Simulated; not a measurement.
Born–Oppenheimer molecular dynamics of C₂H₉BS (13 atoms, charge 0, multiplicity 1). It starts at the highest image of a converged band, a first-order saddle point between two minima.

Method: RKS PBE0-D4/def2-SVP.

```
ensemble                      : NVE (velocity Verlet)
time step                     : 0.5 fs
steps asked                   : 200
starting velocities drawn for : 300 K
seed                          : 2605
```

Frames 5 fs apart, positions in Å, forces in eV/Å.

Velocities at 15 fs (Å/ps):

```
B -7.14 0.79 -2.16
S 0.19 1.79 0.15
C 2.50 -0.13 1.70
C 0.20 -6.51 0.54
H 20.55 12.26 8.79
H 16.39 -0.90 6.91
H -12.00 0.54 8.63
H 24.86 -13.64 -6.86
H -7.98 -10.77 -9.08
H 19.66 4.24 -6.82
H -8.96 11.15 -1.55
H -4.95 16.78 11.28
H -9.07 -5.94 -19.38
```

```xyz
13
Properties=species:S:1:pos:R:3:forces:R:3 time_fs=15 energy_less_start_eV=0.156 T=191
B 0.050 -0.053 -0.294 -0.26 -0.46 -0.28
S 1.868 0.853 0.461 -0.45 1.01 0.12
C -1.128 0.810 0.343 0.55 0.44 0.39
C 0.188 -1.652 -0.070 -0.66 0.65 0.17
H 1.275 0.712 -0.890 0.12 0.13 0.26
H 0.254 0.227 -1.531 -0.15 -0.01 0.19
H 1.165 2.040 0.705 0.77 -0.95 -0.23
H -1.149 1.912 0.101 0.05 -0.86 0.11
H -2.025 0.348 -0.064 -0.70 0.00 -0.02
H -1.134 0.689 1.456 -0.14 0.08 -0.55
H 0.279 -1.874 1.028 0.17 -0.11 -0.82
H -0.729 -2.181 -0.458 0.56 0.44 0.27
H 1.033 -2.010 -0.678 0.14 -0.35 0.39
13
Properties=species:S:1:pos:R:3:forces:R:3 time_fs=20 energy_less_start_eV=0.177 T=176
B 0.014 -0.059 -0.309 0.44 -1.51 -0.51
S 1.869 0.865 0.463 1.08 -0.59 0.66
C -1.116 0.804 0.348 -0.44 -1.25 -0.74
C 0.186 -1.671 -0.070 0.01 2.05 -0.75
H 1.391 0.791 -0.831 0.06 0.19 -0.40
H 0.300 0.222 -1.490 -0.47 0.02 -0.24
H 1.183 1.960 0.725 -0.27 0.84 0.15
H -1.037 1.838 0.061 -0.28 0.88 -0.19
H -2.061 0.345 -0.066 0.40 0.61 0.54
H -1.065 0.710 1.426 -0.35 -0.04 0.62
H 0.271 -1.856 0.988 0.40 -0.52 0.69
H -0.753 -2.094 -0.401 -0.60 -0.46 -0.28
H 0.990 -2.075 -0.708 0.03 -0.21 0.46
13
Properties=species:S:1:pos:R:3:forces:R:3 time_fs=25 energy_less_start_eV=-0.003 T=303
B -0.013 -0.095 -0.335 0.57 -0.89 -0.53
S 1.875 0.875 0.469 0.28 0.32 0.41
C -1.107 0.784 0.345 0.48 1.18 0.75
C 0.180 -1.657 -0.078 -0.85 -0.28 0.87
H 1.525 0.914 -0.849 0.20 0.21 -0.09
H 0.245 0.219 -1.498 -0.27 -0.02 -0.24
H 1.180 2.007 0.765 0.29 -0.17 -0.10
H -0.990 1.858 0.010 -0.32 -0.75 0.44
H -2.082 0.447 0.021 -0.75 -0.18 -0.21
H -1.073 0.729 1.465 -0.13 0.10 -0.60
H 0.335 -1.930 1.008 -0.26 0.25 -0.75
H -0.831 -2.075 -0.378 0.83 0.03 0.20
H 0.958 -2.189 -0.647 -0.08 0.19 -0.14
13
Properties=species:S:1:pos:R:3:forces:R:3 time_fs=30 energy_less_start_eV=0.003 T=299
B -0.029 -0.148 -0.373 -0.30 1.02 -0.56
S 1.885 0.886 0.478 -0.17 0.66 -0.62
C -1.096 0.778 0.351 -1.61 -0.81 -0.27
C 0.162 -1.645 -0.073 0.82 -1.30 -0.06
H 1.707 1.083 -0.878 0.32 0.04 0.67
H 0.129 0.207 -1.553 0.11 -0.19 0.19
H 1.220 2.050 0.790 0.38 -0.53 -0.14
H -1.006 1.799 0.026 0.16 0.99 -0.19
H -2.179 0.533 0.086 1.08 -0.12 -0.04
H -1.109 0.764 1.435 0.23 -0.08 0.69
H 0.355 -1.966 0.940 -0.19 0.24 1.03
H -0.797 -2.077 -0.334 -0.77 -0.44 -0.23
H 0.908 -2.257 -0.614 -0.04 0.51 -0.46
13
Properties=species:S:1:pos:R:3:forces:R:3 time_fs=35 energy_less_start_eV=-0.104 T=374
B -0.051 -0.182 -0.421 -1.04 1.49 0.49
S 1.894 0.900 0.483 0.60 -1.12 -0.34
C -1.107 0.767 0.357 0.97 1.32 0.70
C 0.152 -1.661 -0.065 -0.70 -1.81 0.69
H 1.963 1.270 -0.798 0.30 0.13 -0.36
H 0.036 0.158 -1.583 0.38 -0.04 -0.22
H 1.316 2.032 0.802 -0.57 0.97 0.39
H -0.999 1.852 0.037 0.06 -0.85 0.27
H -2.135 0.575 0.121 -1.06 -0.61 -0.51
H -1.096 0.782 1.483 0.25 -0.22 -0.63
H 0.323 -1.931 1.010 -0.07 0.34 -0.58
H -0.845 -2.140 -0.316 0.58 0.36 0.16
H 0.861 -2.225 -0.680 0.30 0.04 -0.06
13
Properties=species:S:1:pos:R:3:forces:R:3 time_fs=40 energy_less_start_eV=-0.156 T=411
B -0.095 -0.185 -0.461 -0.65 0.37 0.69
S 1.906 0.910 0.485 -0.13 1.48 -0.88
C -1.112 0.771 0.370 -0.82 -1.11 -1.05
C 0.134 -1.705 -0.050 0.24 0.90 -0.99
H 2.280 1.469 -0.733 -0.13 -0.47 0.86
H 0.025 0.097 -1.647 0.20 0.07 0.12
H 1.333 2.132 0.871 0.43 -1.16 -0.27
H -0.977 1.802 0.082 -0.03 0.86 -0.32
H -2.188 0.509 0.078 1.10 0.19 0.38
H -1.032 0.749 1.454 -0.04 -0.32 0.54
H 0.286 -1.840 1.019 0.43 -0.33 0.28
H -0.828 -2.161 -0.281 -0.56 -0.35 -0.14
H 0.865 -2.174 -0.746 -0.04 -0.11 0.78
13
Properties=species:S:1:pos:R:3:forces:R:3 time_fs=45 energy_less_start_eV=-0.181 T=428
B -0.151 -0.180 -0.486 0.29 -0.70 0.25
S 1.919 0.927 0.481 0.77 -0.87 -0.64
C -1.122 0.765 0.369 1.84 0.59 0.08
C 0.114 -1.736 -0.046 -1.00 1.76 0.15
H 2.577 1.576 -0.515 -0.10 -0.23 0.10
H 0.060 0.052 -1.683 -0.13 0.17 0.41
H 1.405 2.056 0.906 -0.56 0.90 0.40
H -0.971 1.844 0.087 -0.38 -0.69 0.24
H -2.106 0.457 0.088 -1.33 -0.16 -0.10
H -0.978 0.649 1.474 -0.28 0.03 -0.58
H 0.328 -1.808 1.042 -0.02 -0.29 -0.40
H -0.871 -2.231 -0.260 0.56 0.01 0.14
H 0.888 -2.163 -0.674 0.34 -0.51 -0.05
13
Properties=species:S:1:pos:R:3:forces:R:3 time_fs=50 energy_less_start_eV=-0.156 T=410
B -0.203 -0.190 -0.504 0.61 -1.11 0.36
S 1.935 0.941 0.473 0.12 0.48 0.36
C -1.111 0.760 0.364 -1.17 -1.40 -0.67
C 0.082 -1.735 -0.046 0.96 0.76 -0.25
H 2.853 1.627 -0.256 -0.20 -0.12 -0.02
H 0.072 0.049 -1.648 -0.14 0.27 -0.36
H 1.397 2.088 0.999 0.22 -0.51 -0.29
H -1.036 1.811 0.124 -0.06 0.61 -0.04
H -2.173 0.409 0.113 0.94 0.47 0.28
H -0.979 0.551 1.425 -0.05 0.19 0.49
H 0.368 -1.841 1.014 -0.39 0.09 0.18
H -0.836 -2.317 -0.221 -0.04 -0.12 -0.01
H 0.939 -2.235 -0.580 -0.79 0.40 -0.02
13
Properties=species:S:1:pos:R:3:forces:R:3 time_fs=55 energy_less_start_eV=-0.063 T=345
B -0.241 -0.222 -0.516 0.58 -0.29 -0.59
S 1.954 0.957 0.467 0.77 0.56 0.17
C -1.114 0.737 0.351 0.14 0.44 0.92
C 0.062 -1.718 -0.047 -0.27 -0.24 0.70
H 3.067 1.639 0.000 -0.76 -0.40 0.17
H 0.046 0.099 -1.663 -0.21 -0.14 0.14
H 1.412 2.060 1.049 0.16 -0.23 -0.21
H -1.118 1.839 0.168 0.30 -0.63 0.03
H -2.136 0.433 0.174 -0.94 -0.35 -0.33
H -0.997 0.503 1.434 0.07 0.38 -0.23
H 0.327 -1.854 1.017 -0.30 0.43 0.19
H -0.793 -2.416 -0.181 -0.14 0.46 -0.12
H 0.875 -2.251 -0.520 0.60 0.01 -0.86
13
Properties=species:S:1:pos:R:3:forces:R:3 time_fs=60 energy_less_start_eV=-0.070 T=350
B -0.269 -0.260 -0.539 -0.24 0.61 -0.20
S 1.978 0.975 0.461 0.05 -0.94 -0.05
C -1.122 0.714 0.352 -1.31 -0.65 0.51
C 0.044 -1.707 -0.038 0.65 -1.19 -0.05
H 3.149 1.581 0.284 0.47 0.25 -0.18
H -0.023 0.123 -1.665 -0.01 -0.30 -0.10
H 1.443 2.011 1.073 -0.35 0.71 0.37
H -1.135 1.791 0.202 0.31 0.36 -0.40
H -2.205 0.412 0.184 0.76 0.06 -0.06
H -0.999 0.529 1.428 0.10 -0.02 0.20
H 0.224 -1.777 1.057 0.19 0.17 -0.34
H -0.793 -2.424 -0.172 -0.25 0.42 -0.22
H 0.872 -2.225 -0.600 -0.37 0.53 0.52
13
Properties=species:S:1:pos:R:3:forces:R:3 time_fs=65 energy_less_start_eV=-0.050 T=336
B -0.301 -0.287 -0.566 -0.60 0.65 0.60
S 2.004 0.989 0.456 0.40 1.33 0.84
C -1.148 0.684 0.363 0.51 0.53 0.12
C 0.033 -1.714 -0.030 -0.73 0.66 -0.33
H 3.269 1.545 0.536 -0.73 -0.36 -0.14
H -0.098 0.082 -1.693 0.07 -0.17 -0.30
H 1.428 2.063 1.141 0.48 -0.92 -0.61
H -1.084 1.776 0.156 -0.05 -0.44 -0.17
H -2.186 0.386 0.171 -0.40 -0.04 -0.04
H -0.980 0.558 1.449 -0.05 -0.18 -0.13
H 0.163 -1.663 1.052 0.42 -0.34 0.22
H -0.854 -2.343 -0.212 -0.09 -0.07 -0.09
H 0.844 -2.122 -0.608 0.78 -0.66 0.03
13
Properties=species:S:1:pos:R:3:forces:R:3 time_fs=70 energy_less_start_eV=-0.025 T=319
B -0.344 -0.299 -0.581 -0.21 0.27 0.17
S 2.032 1.010 0.456 0.66 -0.90 -0.57
C -1.167 0.660 0.375 0.12 0.01 -0.81
C 0.016 -1.712 -0.029 0.61 0.31 -0.47
H 3.270 1.449 0.754 0.12 -0.04 -0.07
H -0.162 -0.001 -1.767 -0.14 -0.09 0.46
H 1.479 1.984 1.121 -0.66 1.03 0.69
H -1.045 1.708 0.069 -0.28 0.15 0.12
H -2.221 0.359 0.152 0.22 0.26 0.22
H -0.972 0.547 1.454 -0.10 -0.11 -0.09
H 0.184 -1.625 1.065 -0.12 -0.50 -0.36
H -0.924 -2.273 -0.268 0.55 -0.21 0.23
H 0.912 -2.125 -0.565 -0.78 -0.17 0.48
```

Of the whole run (100 fs, mean temperature of the second half 338 K): The conserved energy stayed within 0.18 meV per atom of its start (net change 0.11 meV per atom), so the integration is sound. A run of 0.1 ps of so small a system gives no equilibrium averages. The orbitals stay closed-shell, which can raise the energy where a bond breaks towards radicals; this wasn't checked here.

Run time: 5.2 min on 2 threads of Intel(R) Xeon(R) 6975P-C (Granite Rapids), on a shared host, peak memory 0.24 GiB.
